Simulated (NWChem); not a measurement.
```
                SMILES  formula  geometry optimised at
-  -------------------  -------  ---------------------
A  [CH3][In]([NH2])[F]  CH5FInN          PBE0/def2-SVP
B              CC[Te]N  C2H7NTe    PBE-D3(BJ)/def2-SVP
C         [F][InH][OH]   InH2OF          PBE0/def2-SVP
D          O[Te][GeH3]  GeH4TeO          PBE0/def2-SVP
```

### Question
Rank by dipole moment, lowest first, as NWChem gives it at Hartree-Fock/3-21G, non-relativistic. Flexible species stand in one conformer each, which need not be the lowest.

### Answer
C (1.30 D), D (2.42 D), B (2.91 D), A (3.67 D)
